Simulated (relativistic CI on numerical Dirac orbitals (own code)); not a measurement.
At LXX: q coefficients and field-shift factors

These numbers are calculated, not measured: Dirac-Coulomb-Breit CI, separate exchange-only KLI orbitals for each configuration, derivatives by finite differences, unscaled Slater integrals, QED left out (own radial code, finite nucleus).

Configuration list (outside the closed core [Ne]): 3s²3p⁴, 3s²3p³3d, 3s3p⁵, 3s²3p²3d², 3p⁶, 3s3p⁴3d, 3p⁴3d², 3s3p³3d². Levels of other configurations are missing.

With x = (α/α₀)² − 1 an excitation energy changes as ω = ω₀ + qx; K = 2q/ω₀ is the relative enhancement. Terms are leading LS components, so labels can repeat. The field-shift factor is F = δν/δ⟨r²⟩ for the transition from the lowest level.

Lowest level 3s²3p⁴ ³P2.

```tsv
Level	ω₀ (cm⁻¹)	q (cm⁻¹)	K	F (GHz/fm²)
3s²3p⁴ ¹S0	193357	15840	0.164	5.81
3s²3p³3d ³D°2	2295671	172200	0.15	57.1
3s²3p³3d ³P°0	2382277	187900	0.158	56
3s²3p³3d ³D°1	2384348	185500	0.156	33.8
3s²3p³3d ³F°3	2385228	172700	0.145	64.9
3s²3p³3d ³F°4	3562432	1.43e+06	0.803	126
3s²3p³3d ³D°2	3644042	1.468e+06	0.805	50.7
3s²3p³3d ³D°3	3822441	1.46e+06	0.764	106
3s²3p³3d ³D°1	3934766	1.477e+06	0.751	99.7
3s²3p²3d² ³F2	4669768	364600	0.156	87.6
3s²3p²3d² ³P0	4921854	394700	0.16	86.6
3s²3p⁴ ³P1	5528637	7.354e+06	2.66	-2140
3s²3p⁴ ¹D2	5618152	7.343e+06	2.61	-2150
3s²3p²3d² ³F3	5989352	1.651e+06	0.551	121
3s²3p²3d² ³P2	6099455	1.651e+06	0.541	121
3s²3p²3d² ¹G4	6143513	1.632e+06	0.531	123
3s²3p²3d² ³P1	6153224	1.67e+06	0.543	115
3s²3p²3d² ³F4	7396123	2.929e+06	0.792	148
3s3p⁵ ³P°2	7443734	7.887e+06	2.12	-20100
3s²3p²3d² ³P2	7492426	2.946e+06	0.786	156
3s3p⁵ ¹P°1	7608834	7.696e+06	2.02	-11000
3s²3p³3d ³F°2	7720887	7.506e+06	1.94	-2200
3s²3p³3d ⁵D°0	7734846	7.511e+06	1.94	-2110
```

At this charge energies of transitions that change n are usually good to better than 1 %, and those within a shell (Δn = 0) to a few per cent.
